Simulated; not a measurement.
PBE against B3LYP (VWN5) for HfCl4, multiplicity 1. Each level is taken at its own relaxed geometries (where no basis is named, def2-TZVP with def2 ECPs; DFT functionals carry a dispersion term only where D3 is named).

The structure compared is the lowest at B3LYP (VWN5) among those that both levels reach and that pass the checks made (modes over 15 cm⁻¹, clear bonding, no singlet with degenerate open orbitals and, where defined, T1 under 0.022 for singlets or 0.03 for open shells and <S²> within 0.1 of the pure value). Its geometry at B3LYP (VWN5):

```xyz
5

Hf     0.0002    -0.0001    -0.0001
Cl     1.8842    -0.5929    -1.2495
Cl     0.6419     0.4863     2.1939
Cl    -1.0064     1.8820    -0.9519
Cl    -1.5200    -1.7752     0.0075
```
Charge 0, spin multiplicity 1.

```json
[
 {"quantity": "mean Cl–Hf bond (Å)", "PBE": "2.331", "B3LYP (VWN5)": "2.337", "PBE − B3LYP (VWN5)": "-0.006"},
 {"quantity": "highest mode (cm⁻¹)", "PBE": "382", "B3LYP (VWN5)": "384", "PBE − B3LYP (VWN5)": "-2"},
 {"quantity": "harmonic zero-point energy (kcal/mol)", "PBE": "2.87", "B3LYP (VWN5)": "2.90", "PBE − B3LYP (VWN5)": "-0.04"}
]
```

The ab initio and DFT runs are restricted. Only some starts were tried; other isomers or loose complexes may lie lower. Modes are matched by rank, not by symmetry. 

B3LYP (VWN5) is itself an approximate functional, so these are differences between two approximations. Differences are taken before rounding.
Like structures have the same bonds, angles within 12° and torsions within 30°; open shells and d-metal species must also agree within 0.045 Å and 12 % in the top mode, and such a diatomic may not be both longer by over 0.015 Å and stiffer by over 3 % at one level, to screen out the grossest mismatches of electronic state.
Spin–orbit coupling is left out, which matters for heavy atoms.
Bonds are judged by distance (1.2 times the sum of covalent radii, 1.32 for bridging hydrogen, 1.5 where pieces are held stiffly; atoms across a flat four-ring of two O, N, S or halogen bridges, and doubly bridged s-block atoms, are not joined).
